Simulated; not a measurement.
Reaction (substitution at a C–Al bond): `[CH3][AlH][CH2]S` + `NBO` → `OBNCS` + `[CH3][AlH2]`

Computed with an electronic-structure code on PBE0-D4/def2-TZVP structures; ΔE is electronic, products minus reactants. CCSD(T)/CBS adds triple-zeta CCSD(T) − MP2 to the extrapolated MP2 energy (def2 sets, frozen cores). This one scheme is used for every species. DFT in def2-TZVPP. One conformer a species, not always the lowest. Close contacts that the SMILES don't draw, and that count in the energies: S···Al 2.50 Å in `[CH3][AlH][CH2]S`.

```tsv
level	ΔE (kcal/mol)
ωB97X-V	21.0
PBE0	22.9
HF/def2-TZVPP	19.3
SCS-MP2/def2-TZVPP	21.9
CCSD(T)/def2-TZVPP	22.1
SCS-MP2/def2-QZVPP	22.2
HF/CBS(def2)	19.3
CCSD/CBS(def2)	22.4
```

What does CCSD(T)/CBS give? (Best estimate.)

The calculation gave: +22.7 kcal/mol. The listed levels differ from it by -1.7, 0.2, -3.4, -0.8, -0.6, -0.5, -3.4, -0.3 kcal/mol.

Largest T1 diagnostic among the species: 0.012.

In def2-TZVPP, CCSD(T) changes the Hartree–Fock value by +2.8 kcal/mol (the triples alone add +0.3 kcal/mol) and MP2 changes it by +4.0 kcal/mol.

CCSD(T)/CBS has its own doubt, a few kJ/mol and more with outer-core shells, so smaller differences from it don't rank the levels.

Wall times of runs on species here: CCSD(T)/def2-QZVPP single point (2 runs), 6.5 s to 6.2 min each. They ran on 2 threads (processor not recorded), plus one NVIDIA H100 GPU for one of the runs. Some shared GPUs; development build.
